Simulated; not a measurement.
All-electron atom: Cf+ in [Rn] 5f9 7s1.5 7p0.5 (fractional occupations, a model configuration). Calculated with a radial shooting solver on a logarithmic mesh with Libxc functionals: Dirac Kohn-Sham, PBEsol, spin-unpolarised, spherical densities, point nucleus; open shells fill j = l - 1/2 first.

Normalised radial functions P(r) = r R(r) (large component), r in bohr:

r           7p1/2    7p3/2
0.001609   0.0076   0.0012
0.001888   0.0088   0.0016
0.002233   0.0102   0.0021
0.002621   0.0119   0.0028
0.0031     0.0139   0.0037
0.003638   0.0162   0.0049
0.004269   0.0189   0.0063
0.00505    0.0222   0.0083
0.005927   0.0259   0.0107
0.007011   0.0303   0.0139
0.008228   0.0349   0.0176
0.009655   0.0400   0.0220
0.01142    0.0455   0.0274
0.0134     0.0507   0.0332
0.01586    0.0554   0.0396
0.01861    0.0585   0.0457
0.02183    0.0593   0.0509
0.02583    0.0564   0.0545
0.03031    0.0490   0.0547
0.03585    0.0351   0.0499
0.04208    0.0158   0.0393
0.04977   -0.0100   0.0211
0.05841   -0.0371  -0.0024
0.06854   -0.0620  -0.0292
0.08108   -0.0789  -0.0557
0.09515   -0.0793  -0.0723
0.1126    -0.0578  -0.0727
0.1321    -0.0167  -0.0518
0.155      0.0365  -0.0112
0.1834     0.0880   0.0425
0.2152     0.1125   0.0868
0.2545     0.0953   0.1045
0.2987     0.0358   0.0804
0.3534    -0.0535   0.0143
0.4147    -0.1302  -0.0666
0.4866    -0.1629  -0.1322
0.5756    -0.1262  -0.1503
0.6755    -0.0283  -0.1037
0.7991     0.1051   0.0005
0.9377     0.2138   0.1185
1.1        0.2640   0.2141
1.302      0.2317   0.2550
1.528      0.1230   0.2211
1.807     -0.0474   0.1130
2.121     -0.2284  -0.0386
2.489     -0.3927  -0.2084
2.944     -0.5167  -0.3726
3.455     -0.5699  -0.4863
4.087     -0.5492  -0.5363
4.796     -0.4661  -0.5097
5.673     -0.3426  -0.4206
6.657     -0.2243  -0.3083
7.813     -0.1273  -0.1972
9.242     -0.0587  -0.1042
10.85     -0.0231  -0.0474
12.83     -0.0069  -0.0168
15.06     -0.0017  -0.0050

7p1/2: eigenvalue -7.185 eV, 5 radial nodes at r = 0.0468, 0.139, 0.320, 0.701, 1.73 bohr, <r> = 4.10 bohr, 90 % of the charge inside 5.95 bohr. 7p3/2 (empty): eigenvalue -5.836 eV, 5 radial nodes at r = 0.0575, 0.161, 0.364, 0.799, 2.04 bohr, <r> = 4.73 bohr, 90 % of the charge inside 6.84 bohr.

The calculation behind this took 0.19 s of wall time on one thread (processor not recorded).
